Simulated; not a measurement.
Relaxation of a periodic cell of 19 atoms, AlB9N9 (surface hBN monolayer, adsorbate Al), to a largest force component of 0.03 eV/Å in at most 60 steps.

Theory: DFT PBE, scalar-relativistic, plane waves, PAW. Settings: cutoff 420 eV, k mesh 2x2x1, gaussian smearing 0.02 eV, spin collinear.

```xyz
19
Lattice="7.5300 0.0000 0.0000 -3.7650 6.5212 0.0000 0.0000 0.0000 12.0000" Properties=species:S:1:pos:R:3
B 0.000 0.000 1.000
N 1.255 0.725 1.000
B -1.255 2.174 1.000
N 0.000 2.898 1.000
B -2.510 4.347 1.000
N -1.255 5.072 1.000
B 2.510 0.000 1.000
N 3.765 0.725 1.000
B 1.255 2.174 1.000
N 2.510 2.898 1.000
B 0.000 4.347 1.000
N 1.255 5.072 1.000
B 5.020 0.000 1.000
N 6.275 0.725 1.000
B 3.765 2.174 1.000
N 5.020 2.898 1.000
B 2.510 4.347 1.000
N 3.765 5.072 1.000
Al 0.516 4.055 3.000
```

Question: Where does it end, and by what steps?

Answer: It converged. The force dipped under the threshold on the way, but the program's further checks kept it going. Limits of this set-up: slab without dipole correction. After 15 steps the energy has fallen by 0.765 eV; Al19 moved furthest, 1.39 Å. Parted: B11–Al19.

| step | energy less start (eV) | largest force component (eV/Å) | accepted |
| --- | --- | --- | --- |
| 0 | 0.0000 | 2.500 | yes |
| 1 | -0.4467 | 1.359 | yes |
| 2 | -0.6251 | 0.465 | yes |
| 3 | -0.6768 | 0.334 | yes |
| 4 | -0.7115 | 0.303 | yes |
| 5 | -0.7226 | 0.251 | yes |
| 6 | -0.7257 | 0.161 | yes |
| 7 | -0.7359 | 0.111 | yes |
| 8 | -0.7475 | 0.084 | yes |
| 9 | -0.7575 | 0.073 | yes |
| 10 | -0.7627 | 0.058 | yes |
| 11 | -0.7639 | 0.044 | yes |
| 12 | -0.7646 | 0.045 | yes |
| 13 | -0.7652 | 0.028 | yes |
| 14 | -0.7652 | 0.028 | yes |
| 15 | -0.7655 | 0.013 | yes |

```xyz
19
Lattice="7.5300 0.0000 0.0000 -3.7650 6.5212 0.0000 0.0000 0.0000 12.0000" Properties=species:S:1:pos:R:3
B -0.045 -0.049 0.955
N 1.207 0.677 0.934
B -1.305 2.127 0.968
N -0.048 2.851 0.979
B -2.558 4.300 0.936
N -1.304 5.025 0.928
B 2.461 -0.047 0.930
N 3.716 0.677 0.929
B 1.210 2.124 0.953
N 2.463 2.845 0.945
B -0.059 4.298 0.988
N 1.207 5.025 1.052
B 4.969 -0.037 0.986
N 6.227 0.677 0.978
B 3.717 2.126 0.935
N 4.973 2.850 0.952
B 2.475 4.293 1.029
N 3.723 5.026 0.946
Al 1.373 4.917 3.678
```

Whether the end is a true minimum wasn't checked by a vibrational analysis.

Time of the run: 3.7 min on 2 threads of Arm Neoverse V1, with other jobs on the host, peak memory 0.98 GiB.
